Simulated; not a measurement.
Start from `[CH3][Al]([CH3])[NH2]` and change one atom or group to get `[CH3][Al]([CH3])[OH]`.

PBE0-D4/def2-TZVP geometries, multiplicity 1. Each molecule was computed in one conformer, which needn't be the lowest.

```csv
property,`[CH3][Al]([CH3])[NH2]`
HOMO–LUMO gap (B3LYP/def2-TZVPP) / eV,7.00
LUMO energy (PBE0/def2-TZVPP) / eV,0.35
HOMO–LUMO gap (ωB97M-V/def2-TZVPP) / eV,11.27
LUMO energy (PBE/def2-TZVPP) / eV,-0.41
LUMO energy (B3LYP/def2-TZVPP) / eV,0.05
size of the dipole moment (PBE/def2-TZVPP) / D,0.66
```

(1) Give the same properties after the change, and the shifts. (Estimate.)

## Answers

(1) The program gave:
| property | `[CH3][Al]([CH3])[OH]` | shift |
| --- | --- | --- |
| HOMO–LUMO gap (B3LYP/def2-TZVPP) / eV | 7.25 | 0.25 |
| LUMO energy (PBE0/def2-TZVPP) / eV | 0.09 | -0.26 |
| HOMO–LUMO gap (ωB97M-V/def2-TZVPP) / eV | 11.39 | 0.12 |
| LUMO energy (PBE/def2-TZVPP) / eV | -0.69 | -0.28 |
| LUMO energy (B3LYP/def2-TZVPP) / eV | -0.16 | -0.21 |
| size of the dipole moment (PBE/def2-TZVPP) / D | 1.21 | 0.55 |

With PBE0 the HOMO falls by 0.44 eV and the LUMO falls by 0.26 eV, so the gap widens by about 0.18 eV. PBE moves the HOMO by -0.52 eV and ωB97M-V by -0.25 eV. Dipoles are sizes alone; their direction can turn.

B3LYP here is the variant with VWN-RPA as its local correlation; programs differ in this.

Positive LUMOs are unbound, so they and the gaps depend on the basis.

Wall-clock times of runs on species here (11 to 12 atoms): PBE0-D4/def2-TZVPP single point (2 runs), 2.3 to 6.5 s each; B97M-V/def2-TZVPP single point (2 runs), 7 to 21 s each; PBE0-D4/def2-TZVP relaxation (2 runs), 58 s to 1.9 min each; PBE0-D4/def2-TZVP vibrational analysis (2 runs), 1.9 to 4.7 min each. They ran on 2 to 4 threads of Arm Neoverse V1 (where recorded). Some hosts were shared with other jobs. The program was a development build.
